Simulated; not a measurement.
Consider the atomization: `O=C[SiH2][SiH2]F` → C• + F• + 5 H• + O• + 2 Si•.

Gas-phase electronic energies from the program, PBE0-D4/def2-TZVP geometries. CCSD(T)/CBS is the MP2 limit (def2-TZVPP, def2-QZVPP) plus CCSD(T) − MP2 in def2-TZVPP, frozen cores. This one scheme is used for every species, atoms too. DFT in def2-TZVPP. B3LYP here is the variant with VWN-RPA as its local correlation; programs differ in this. No spin–orbit coupling; open shells (•) take unrestricted orbitals. Spin–orbit coupling would lower the free atoms: a little for C, F, O, Si. Each species was taken in one conformer, which may not be the lowest.

| level | ΔE (kcal/mol) | difference from CCSD(T)/CBS |
| --- | --- | --- |
| PBE-D4 | 856.4 | 9.3 |
| r2SCAN-D4 | 846.3 | -0.8 |
| PBE0-D4 | 838.1 | -9.0 |
| B3LYP-D4 | 843.6 | -3.5 |
| r2SCAN | 845.0 | -2.1 |
| B3LYP | 835.4 | -11.7 |
| HF/def2-TZVPP | 612.1 | -235.0 |
| HF/def2-QZVPP | 614.2 | -232.9 |
| HF/CBS(def2) | 614.5 | -232.6 |
| MP2/CBS(def2) | 861.1 | 14.0 |
| CCSD(T)/CBS | 847.1 | 0 |

Largest T1 diagnostic among the species: 0.015.

From PBE to PBE0 (25 % exact exchange), in def2-TZVPP and without D4, ΔE moves by −17.6 kcal/mol: exact exchange takes away binding that semilocal exchange gives to molecules. In def2-TZVPP, CCSD(T) changes the Hartree–Fock value by +210.2 kcal/mol (the triples alone add +13.1 kcal/mol) and MP2 changes it by +224.2 kcal/mol; breaking electron pairs costs correlation energy, which Hartree–Fock lacks. The D4 term adds +8.1 kcal/mol with B3LYP and +4.3 kcal/mol with PBE0; it sums over pairs of atoms, weighted by their polarisabilities, and B3LYP, whose exchange is more repulsive, gets the larger term.

For atomizations the MP2-based limit and the directly extrapolated one differ by several kJ/mol either way, and by 10 to 25 for some Ge, Se and Sn compounds, so smaller differences from it don't rank the levels.

Wall-clock times of runs on species here (10 atoms): PBE-D4/def2-TZVPP single point, 2.4 s; PBE0-D4/def2-TZVPP single point, 2.8 s; B3LYP-D4/def2-TZVPP single point, 4.5 s; MP2/def2-QZVPP single point, 22 s; PBE0-D4/def2-TZVP relaxation, 33 s; CCSD(T)/def2-TZVPP single point, 2.3 min. They ran on 4 threads of Arm Neoverse V1. The hosts were shared with other jobs. The program was a development build.
